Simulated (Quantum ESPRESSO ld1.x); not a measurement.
Input file for ld1.x (Quantum ESPRESSO 7.5):

```
 &input
    atom='Cf',
    iswitch=1,
    rel=1,
    dft='REVPBE',
    config='[Hg] 5f4 6p2',
    verbosity='high',
    prefix='ld1',
    max_out_wfc=37,
    file_charge='ld1.rho',
 /
```

It prints:

```
     Program LD1 v.7.5 starts

     --------------------------- All-electron run ----------------------------

     scalar relativistic calculation

     atomic number is 98.00
     dft =REVPBE   lsd =0 sic =0 latt =0  beta=0.20 tr2=1.0E-14
     Exchange-correlation= REVPBE
                           (   1   4   4   4   0   0   0)
     mesh =2149 r(mesh) =  99.38811 a.u. xmin = -8.00 dx = 0.00800
     1 Ry =  13.60569312 eV, c = 137.03599908

     n l     nl                  e(Ry)          e(Ha)          e(eV)
     1 0     1S 1( 2.00)   -9999.725066042   -4999.862533021-136053.1905629
     2 0     2S 1( 2.00)   -1929.081121980    -964.540560990 -26246.4857550
     2 1     2P 1( 6.00)   -1564.057233783    -782.028616891 -21280.0827496
     3 0     3S 1( 2.00)    -508.470590191    -254.235295096  -6918.0948122
     3 1     3P 1( 6.00)    -408.745864930    -204.372932465  -5561.2708035
     4 0     4S 1( 2.00)    -145.704752666     -72.852376333  -1982.4141513
     4 1     4P 1( 6.00)    -113.235645905     -56.617822952  -1540.6494488
     3 2     3D 1(10.00)    -331.290613920    -165.645306960  -4507.4384275
     5 0     5S 1( 2.00)     -44.964545183     -22.482272591   -611.7738032
     5 1     5P 1( 6.00)     -34.513954534     -17.256977267   -469.5862739
     4 2     4D 1(10.00)     -83.731487893     -41.865743947  -1139.2249290
     6 0     6S 1( 2.00)     -17.572728060      -8.786364030   -239.0891453
     5 2     5D 1(10.00)     -24.297823879     -12.148911940   -330.5887353
     4 3     4F 1(14.00)     -53.546793124     -26.773396562   -728.5412350
     5 3     5F 1( 4.00)     -14.513027019      -7.256513509   -197.4597919
     6 1     6P 1( 2.00)     -14.285872673      -7.142936336   -194.3691996

     final scf error:  9.1E-15 reached in  35 iterations

     Etot =  -65813.945691 Ry,  -32906.972846 Ha, -895444.348286 eV

     Ekin =   79966.545636 Ry,   39983.272818 Ha, 1088000.280033 eV
     Encl = -167627.076726 Ry,  -83813.538363 Ha,-2280682.565045 eV
     Eh   =   22891.679390 Ry,   11445.839695 Ha,  311457.164849 eV
     Exc  =   -1045.093991 Ry,    -522.546995 Ha,  -14219.228123 eV

     normalization and overlap integrals

     s(1S/1S) =  1.000000  <r> =   0.0124  <r2> =    0.0002  r(max) =   0.0072
     s(1S/2S) = -0.063829
     s(1S/3S) = -0.027735
     s(1S/4S) = -0.014216
     s(1S/5S) = -0.007384
     s(1S/6S) = -0.003828
     s(2S/2S) =  1.000000  <r> =   0.0519  <r2> =    0.0032  r(max) =   0.0438
     s(2S/3S) = -0.018522
     s(2S/4S) = -0.009016
     s(2S/5S) = -0.004624
     s(2S/6S) = -0.002389
     s(2P/2P) =  1.000000  <r> =   0.0494  <r2> =    0.0030  r(max) =   0.0382
     s(2P/3P) = -0.013626
     s(2P/4P) = -0.006347
     s(2P/5P) = -0.003145
     s(2P/6P) = -0.001603
     s(3S/3S) =  1.000000  <r> =   0.1341  <r2> =    0.0206  r(max) =   0.1238
     s(3S/4S) = -0.006749
     s(3S/5S) = -0.003317
     s(3S/6S) = -0.001696
     s(3P/3P) =  1.000000  <r> =   0.1400  <r2> =    0.0228  r(max) =   0.1289
     s(3P/4P) = -0.005453
     s(3P/5P) = -0.002588
     s(3P/6P) = -0.001307
     s(4S/4S) =  1.000000  <r> =   0.2884  <r2> =    0.0938  r(max) =   0.2756
     s(4S/5S) = -0.002465
     s(4S/6S) = -0.001222
     s(4P/4P) =  1.000000  <r> =   0.3138  <r2> =    0.1117  r(max) =   0.2985
     s(4P/5P) = -0.001975
     s(4P/6P) = -0.000968
     s(3D/3D) =  1.000000  <r> =   0.1278  <r2> =    0.0191  r(max) =   0.1055
     s(3D/4D) = -0.004006
     s(3D/5D) = -0.001732
     s(5S/5S) =  1.000000  <r> =   0.5853  <r2> =    0.3826  r(max) =   0.5616
     s(5S/6S) = -0.000841
     s(5P/5P) =  1.000000  <r> =   0.6591  <r2> =    0.4864  r(max) =   0.6282
     s(5P/6P) = -0.000657
     s(4D/4D) =  1.000000  <r> =   0.3243  <r2> =    0.1209  r(max) =   0.3009
     s(4D/5D) = -0.001486
     s(6S/6S) =  1.000000  <r> =   1.1549  <r2> =    1.4774  r(max) =   1.1174
     s(5D/5D) =  1.000000  <r> =   0.7485  <r2> =    0.6324  r(max) =   0.6970
     s(4F/4F) =  1.000000  <r> =   0.3149  <r2> =    0.1153  r(max) =   0.2564
     s(4F/5F) = -0.000916
     s(5F/5F) =  1.000000  <r> =   0.9192  <r2> =    0.9685  r(max) =   0.8114
     s(6P/6P) =  1.000000  <r> =   1.3225  <r2> =    1.9385  r(max) =   1.2802

     ------------------------ End of All-electron run ------------------------
```

Run on one thread of a shared host, so times are rough (Intel(R) Xeon(R) Processor @ 2.60GHz): 0.85 s of CPU time, 0.87 s wall, 35 iterations on 2149 mesh points.
